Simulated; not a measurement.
Species: Ra XXIV. Configuration: [Kr] 4d10 4f14 5s2 5p3. All-electron calculation, Dirac Kohn-Sham, LB94 model potential, spin-unpolarised, spherical densities, finite nucleus; open shells fill j = l - 1/2 first; Fermi nuclear charge, rms radius 5.7211 fm. Program: a radial shooting solver on a logarithmic mesh with Libxc functionals.

Normalised radial functions P(r) = r R(r) (large component), r in bohr:

| r | 4d3/2 | 5d3/2 |
|---|---|---|
| 0.001106 | 0.0002 | 0.0001 |
| 0.001452 | 0.0003 | 0.0002 |
| 0.00189 | 0.0005 | 0.0003 |
| 0.002481 | 0.0009 | 0.0005 |
| 0.00323 | 0.0017 | 0.0009 |
| 0.004207 | 0.0031 | 0.0017 |
| 0.005521 | 0.0060 | 0.0032 |
| 0.00719 | 0.0113 | 0.0061 |
| 0.009362 | 0.0212 | 0.0114 |
| 0.01229 | 0.0403 | 0.0218 |
| 0.016 | 0.0742 | 0.0401 |
| 0.02083 | 0.1337 | 0.0722 |
| 0.02735 | 0.2367 | 0.1276 |
| 0.03561 | 0.3925 | 0.2111 |
| 0.04674 | 0.6161 | 0.3297 |
| 0.06086 | 0.8676 | 0.4602 |
| 0.07925 | 1.0674 | 0.5560 |
| 0.104 | 1.0579 | 0.5270 |
| 0.1355 | 0.6709 | 0.2845 |
| 0.1764 | -0.1245 | -0.1687 |
| 0.2315 | -1.1106 | -0.6530 |
| 0.3015 | -1.7533 | -0.7870 |
| 0.3925 | -1.7536 | -0.3495 |
| 0.5152 | -1.1992 | 0.5275 |
| 0.6709 | -0.5633 | 1.2250 |
| 0.8806 | -0.1614 | 1.2674 |
| 1.147 | -0.0269 | 0.7555 |
| 1.493 | -0.0021 | 0.2509 |
| 1.96 | -0.0001 | 0.0383 |
| 2.552 | 0.0000 | 0.0025 |

4d3/2: eigenvalue -1164.5 eV, 1 radial node at r = 0.170 bohr, <r> = 0.374 bohr, 90 % of the charge inside 0.553 bohr. 5d3/2 (empty): eigenvalue -555.75 eV, 2 radial nodes at r = 0.161, 0.441 bohr, <r> = 0.801 bohr, 90 % of the charge inside 1.13 bohr.

Cost: the calculation behind this took 0.26 s on one thread (processor not recorded).
